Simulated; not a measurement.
Reactions of `C[SiH](N)Cl`.

Computed with an electronic-structure code on PBE0-D4/def2-TZVP structures; ΔE is electronic, products minus reactants. CCSD(T)/CBS is the MP2 limit (def2-TZVPP, def2-QZVPP) plus CCSD(T) − MP2 in def2-TZVPP, frozen cores. This one scheme is used for every species, atoms too. DFT in def2-TZVPP. Open shells (•) are unrestricted, without spin–orbit coupling. Spin–orbit coupling would lower the free atoms: a little for C, Cl, Si. For Br outer-core shells are correlated without core-valence functions, so the limit isn't a true one: a few kJ/mol of doubt a bond, and 10 to 20 or more in all where bonds break to atoms. Scalar relativity is left out up to krypton. One conformer a species, not always the lowest. Close contacts that the SMILES don't draw, and that count in the energies: Cl···B 2.09 Å in `BC(C)(C)Cl`.

```
                                            reaction  CCSD(T)/CBS(def2) (kJ/mol)
                  `C[SiH](N)Cl` → H• + `C[Si](N)Cl`•                         416
`C[SiH](N)Cl` + `BC(C)C` → `C[SiH2]N` + `BC(C)(C)Cl`                           ?
        `C[SiH](N)Cl` + CH₃OH → `CO[SiH](C)Cl` + NH₃                           ?
       `C[SiH](N)Cl` + `[OH]`• → `C[Si](N)Cl`• + H₂O                        -113
  `C[SiH](N)Cl` + `[AlH3]` → `C[SiH](N)[AlH2]` + HCl                           ?
            `C[SiH](N)Cl` + H₂S → `C[SiH](N)S` + HCl                          50
           `C[SiH](N)Cl` + H₂O → `N[SiH](O)Cl` + CH₄                        -106
                    `C[SiH](N)Cl` → `CCl` + `N[SiH]`                         345
           `C[SiH](N)Cl` + HBr → `C[SiH](N)Br` + HCl                           2
          `C[SiH](N)Cl` → C• + Cl• + 6 H• + N• + Si•                        3541
```

Question: Fill in the missing values. (An estimate is asked.)

Answer: The calculation gave: `C[SiH](N)Cl` + `BC(C)C` → `C[SiH2]N` + `BC(C)(C)Cl`: +142.5 kJ/mol; `C[SiH](N)Cl` + CH₃OH → `CO[SiH](C)Cl` + NH₃: -45.4 kJ/mol; `C[SiH](N)Cl` + `[AlH3]` → `C[SiH](N)[AlH2]` + HCl: +130.0 kJ/mol.

Largest T1 diagnostic: 0.015, for `N[SiH]`.

Wall times of runs on species here (2 to 13 atoms): PBE0-D4/def2-TZVPP single point (21 runs), 0.2 to 6 s each on 2 to 4 threads; CCSD(T)/def2-QZVPP single point (11 runs), 0.95 to 87 s each on 2 threads; PBE0-D4/def2-TZVP relaxation (21 runs), 0.6 to 94 s each on 2 to 4 threads, plus one NVIDIA H100 GPU for one of the runs; MP2/def2-QZVPP single point (10 runs), 9 to 57 s each on 2 to 4 threads. They ran on various AMD EPYC and Arm Neoverse processors (where recorded). Some hosts and some GPUs were shared, so the times are rough. The program was a development build.
